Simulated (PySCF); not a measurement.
Bonds (- single, = double, # triple, : aromatic): C1-P2, P2-C3, P2-Al4, P2-C5, C5-C6, C6-C7, C7-C5. C1 carries H8, H9, H10; C3 carries H11, H12, H13; Al4 carries H14, H15, H16; C5 carries H17; C6 carries H18, H19; C7 carries H20, H21. Formal charges: P2 +1, Al4 -1. H18, H21 are cis to P2 on the ring; H19, H20 are trans to P2 on the ring.

- σ from GIAO-KT3/pcSseg-1
- coordinates at the PBE0-D3(BJ)/def2-SVP level
- program: PySCF 2.14
- one computed conformer, fast rotation and ring inversion assumed for equivalent nuclei, no solvent, relativity neglected

Chemical shifts δ = σref − σ; 13C and 1H against TMS; 31P against H3PO4; 27Al vs AlH4-, all at this level.

```csv
atoms,nucleus,count,δ (ppm)
C5,13C,1,9.3
H19/H20,1H,2,?
C6/C7,13C,2,?
H17,1H,1,0.41
C1/C3,13C,2,?
H18/H21,1H,2,1.10
H14/H15/H16,1H,3,3.26
H8/H9/H10/H11/H12/H13,1H,6,1.31
Al4,27Al,1,22.7
P2,31P,1,-27.8
```

**Question.** Estimate the values marked ?.

**Answer.** 
- C1/C3: 12.6 ppm, methyl carbon bonded to P
- C6/C7: 6.2 ppm, three-membered-ring carbon; carbons of three-membered rings are unusually shielded
- H19/H20: 0.75 ppm, hydrogen on a three-membered-ring carbon; cyclopropane-type protons are shielded by the ring

Hydrides on Al or Ga are broadened by the quadrupolar metal nucleus. Shifts are as computed, not scaled to solution data. Of 1313 compounds with measured shifts, 239 miss one by over three times the rms of a fit or turn the order of signals round; such compounds aren't used in these exercises. Experimental scales use liquid or dissolved standards, which lie at an offset from isolated H3PO4.

A run of the KT3/pcSseg-1 NMR shielding calculation behind this (21 atoms in its input) took 43 s of wall time on one thread of Arm Neoverse V2, with a peak memory of 0.8 GiB. The host was shared with other jobs.
